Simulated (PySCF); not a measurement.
Cl2FGaH2S, neutral, multiplicity 1. Atoms are numbered in the order given.

```xyz
7

Ga     0.2685    -0.2734     0.0000
F     -0.1983    -1.9732     0.0000
Cl     0.9727     0.5182    -1.8764
Cl     0.9727     0.5182     1.8764
S     -2.1582     0.5735     0.0000
H     -2.5393    -0.2799     0.9813
H     -2.5393    -0.2799    -0.9813
```

Geometry: B3LYP-D3(BJ)/def2-SVP. A frequency run showed that this geometry is not a minimum. The structure was generated by enumeration; whether it is a known compound was not checked.

Level of theory: ωB97X/def2-TZVP (PySCF).

Symmetry labels are those of the subgroup Cs that the program uses (full group Cs).

Problem. List the valence orbital energies around the gap with their symmetry. (Estimate from the structure and the level; the computed values follow.)

Solution. 
```
orbital  symmetry  energy (eV)
-------  --------  -----------
HOMO−7         A"       -13.95
HOMO−6         A'       -13.79
HOMO−5         A"       -12.55
HOMO−4         A'       -12.52
HOMO−3         A'       -11.80
HOMO−2         A"       -11.66
HOMO−1         A'       -11.53
HOMO           A"       -11.46
LUMO           A'         0.97
LUMO+1         A"         1.16
LUMO+2         A'         1.62
LUMO+3         A'         2.40
```
